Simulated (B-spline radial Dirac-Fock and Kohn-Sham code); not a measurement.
Two-hole binding energies of Th⁷⁴⁺

System: the Th⁷⁴⁺ ion in the configuration [Ne] 3s2 3p4.

Model: relaxed Dirac-Fock hole states (ΔSCF) with Breit and QED corrections and a finite nucleus. Program: a radial finite-basis atomic code. U is the two-hole binding energy less the two single-hole energies, the effective repulsion of the holes after relaxation. Each two-hole energy is an average over J within one jj subconfiguration.

```
       holes  E(a) (eV)  E(b) (eV)  E(ab) (eV)  U (eV)
        1s⁻²   116380.9   116380.9    234836.8  2075.1
1s⁻¹ 2p1/2⁻¹   116380.9    26212.0    143315.6   722.7
        2s⁻²    26926.3    26926.3     54271.8   419.2
2s⁻¹ 2p1/2⁻¹    26926.3    26212.0     53549.9   411.6
     2p1/2⁻²    26212.0    26212.0           ?       ?
2p1/2⁻¹ 3s⁻¹    26212.0    10726.8     37161.3   222.6
```

Q: Give the missing two-hole energy and U.

A: E(ab) = 52949.8 eV and U = 525.8 eV.

Values without a named source are computed, but for edge energies of neutral atoms, which are taken from tables.
